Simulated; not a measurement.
Values are calculated unless marked as measured or tabulated.
Species: Al. Configuration: [Ne] 3s1 3p1 3d1 (not the ground configuration). Level of theory: non-relativistic Kohn-Sham, TPSS, spin-polarised, spherical densities, point nucleus; open shells are filled with parallel spins first; meta-GGA in the generalised Kohn-Sham scheme (a radial shooting solver on a logarithmic mesh with Libxc functionals).

Radial electron density D(r) = 4 pi r^2 rho(r):

r (bohr)  D(r) (e/bohr)  spin D(r)
0.006778         0.6789    0.00158
0.007828         0.8811    0.00206
0.008968          1.123    0.00262
0.01036           1.444    0.00336
0.01196           1.848    0.00430
0.0137            2.318    0.00538
0.01583           2.927    0.00678
0.01813           3.619    0.00836
0.02094           4.488     0.0103
0.02399           5.444     0.0125
0.02771           6.596     0.0150
0.032             7.875     0.0178
0.03666           9.168     0.0204
0.04234           10.57     0.0232
0.04851           11.85     0.0254
0.05602           13.05     0.0272
0.06418           13.93     0.0279
0.07412           14.48     0.0276
0.0856            14.53     0.0259
0.09807           14.09     0.0234
0.1133            13.14     0.0206
0.1298            11.92     0.0190
0.1499            10.53     0.0205
0.1717            9.390     0.0270
0.1983            8.652     0.0414
0.229             8.595     0.0643
0.2624            9.186     0.0921
0.303             10.30      0.123
0.3471            11.49      0.146
0.4009            12.43      0.155
0.4593            12.66      0.142
0.5304            12.02      0.107
0.6126            10.53     0.0575
0.7018            8.571     0.0147
0.8106            6.287   -0.00179
0.9286            4.292     0.0329
1.072             2.645      0.135
1.229             1.641      0.288
1.419             1.105      0.489
1.639            0.9448      0.703
1.878            0.9485      0.863
2.168            0.9556      0.932
2.484            0.8972      0.892
2.869            0.7614      0.760
3.287            0.5918      0.592
3.796            0.4146      0.415
4.384            0.2768      0.277
5.023            0.1924      0.192
5.801            0.1420      0.142
6.646            0.1179      0.118
7.675            0.1028      0.103
8.793           0.08444     0.0844
10.15           0.06019     0.0602
11.73           0.03816     0.0382
13.44           0.02261     0.0226
15.52           0.01170     0.0117
17.78          0.005523    0.00552
20.53          0.002063    0.00206
23.52         0.0006491   0.000649
27.17         0.0001458   0.000146

D(r) has 3 maxima, at r = 0.0809, 0.448, 2.07 bohr, and minima at 0.215, 1.72 bohr, inside which lie 2.20, 10.33 electrons.

The run behind this needed 0.52 s of wall time on one thread (processor not recorded).
